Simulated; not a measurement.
Results of a calculation; reference values are marked as such.
Nb4+, configuration [Kr] 4d1 (the NIST ground configuration). Code: a radial shooting solver on a logarithmic mesh with Libxc functionals. Model: Dirac Kohn-Sham, PBE, spin-unpolarised, spherical densities, finite nucleus; open shells are shared between the two j in proportion to 2j + 1; Fermi nuclear charge, rms radius 4.324 fm.

Normalised radial functions P(r) = r R(r) (large component), r in bohr:

r          3d5/2    4d5/2
0.001624  0.0000   0.0000
0.002481  0.0000   0.0000
0.003821  0.0001   0.0000
0.005839  0.0003   0.0001
0.008923  0.0010   0.0003
0.01363   0.0032   0.0011
0.02083   0.0105   0.0034
0.03184   0.0322   0.0105
0.04865   0.0925   0.0302
0.07434   0.2406   0.0782
0.1136    0.5436   0.1749
0.1736    1.0100   0.3154
0.2674    1.4502   0.4116
0.4086    1.4650   0.2811
0.6243    0.9559  -0.1553
0.954     0.3542  -0.6726
1.458     0.0601  -0.8461
2.228     0.0032  -0.5488
3.404     0.0000  -0.1680
5.201     0.0000  -0.0166
7.948     0.0000  -0.0003

3d5/2: eigenvalue -241.98 eV, 0 radial nodes, <r> = 0.434 bohr, 90 % of the charge inside 0.696 bohr. 4d5/2: eigenvalue -43.302 eV, 1 radial node at r = 0.550 bohr, <r> = 1.61 bohr, 90 % of the charge inside 2.45 bohr.

Run time: the run behind this needed 0.16 s on one thread (processor not recorded).
